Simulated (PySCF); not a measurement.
## Telling isomers of C$_{5}$H$_{11}$N$_{2}$PSi apart by NMR

PySCF 2.14 calculation with GIAO PBE0/pcSseg-1 shieldings and geometry: GFN2-xTB; one conformer, in vacuum, no relativistic terms, averaged over atoms made equivalent by symmetry, fast rotation or ring inversion.

Referencing at the same level of theory: 1H and 13C vs TMS. Splittings of carbon signals by F and P are missing where no couplings were computed. Where no couplings were computed, multiplicities follow the n + 1 count of equivalent neighbours, and m marks all less simple cases (inequivalent or close neighbours, rings, F or P nearby). Shifts are as computed. Against solution values, carbons near 30 ppm lie about +3 ppm off and those near 130 ppm about +5 ppm. Of 1211 compounds with measured shifts, 218 miss one by over three times the rms of a fit or turn the order of signals round; such compounds aren't used in these exercises. OH and NH positions are gas-phase values without hydrogen bonding to other molecules.

(1) Tabulate the signals of `CNP1(=N[SiH3])C=CC=C1`, `N#C[C@@H]1CC[Si@H](P)NC1`, `C[C@@H]1[C@H](C#N)CN1[SiH2]P` and their relative energies.

(2) What is the quickest way to tell CNP1(=N[SiH3])C=CC=C1 from N#C[C@@H]1CC[Si@H](P)NC1?

(3) What is the quickest way to tell N#C[C@@H]1CC[Si@H](P)NC1 from C[C@@H]1[C@H](C#N)CN1[SiH2]P?

(4) What is the quickest way to tell CNP1(=N[SiH3])C=CC=C1 from C[C@@H]1[C@H](C#N)CN1[SiH2]P?

## Answers

(1) 
```tsv
SMILES	carbon types	δC	δH	E rel. (kcal/mol)
CNP1(=N[SiH3])C=CC=C1	4×CH 1×CH3	147.2, 137.1, 27.9	6.88 (m, 2H), 5.96 (m, 2H), 4.76 (m, 3H), 2.61 (m, 3H), 1.35 (br s, 1H)	33.5
N#C[C@@H]1CC[Si@H](P)NC1	1×C 1×CH 3×CH2	125.9, 49.9, 32.0, 31.1, 14.0	5.46 (m, 1H), 3.36 (m, 1H), 3.30 (m, 1H), 2.48 (m, 1H), 2.25 (m, 1H), 2.08 (m, 1H), 1.05 (m, 1H), 0.85 (m, 2H), 0.68 (m, 1H), 0.43 (br s, 1H)	0.0
C[C@@H]1[C@H](C#N)CN1[SiH2]P	1×C 2×CH 1×CH2 1×CH3	123.9, 59.5, 53.4, 24.4, 22.9	5.10 (m, 1H), 5.09 (m, 1H), 4.15 (m, 1H), 4.01 (m, 1H), 3.85 (m, 1H), 3.39 (m, 1H), 1.78 (d, 3H), 1.00 (m, 2H)	31.5
```

Energies are electronic energies at PBE0/pcSseg-1 on these geometries, without zero-point or thermal terms, each for the one conformer computed, which needn't be the lowest.

(2) Count the carbon signals: 3 against 5. The first has an alkene CH at 147.2 ppm, the second a nitrile carbon (C) at 125.9 ppm. In the proton spectra the most deshielded non-exchanging signals are 6.88 (m, 2H) and 5.46 (m, 1H).

(3) Both give the same number of carbon signals, but DEPT or the intensities differ. The first has an sp3 CH2 bonded to Si at 14.0 ppm, the second a methyl carbon (CH3) at 22.9 ppm. Their most deshielded carbons lie at 125.9 and 123.9 ppm.

(4) Count the carbon signals: 3 against 5. The first has an alkene CH at 147.2 ppm, the second a nitrile carbon (C) at 123.9 ppm. In the proton spectra the most deshielded non-exchanging signals are 6.88 (m, 2H) and 5.10 (m, 1H).

Run times: 3 timed runs behind this (PBE0/pcSseg-1 NMR shielding; inputs of 20 atoms) needed 50 to 85 s of wall time each, on one thread of Arm Neoverse N1 or Arm Neoverse V1. The hosts were shared with other jobs.
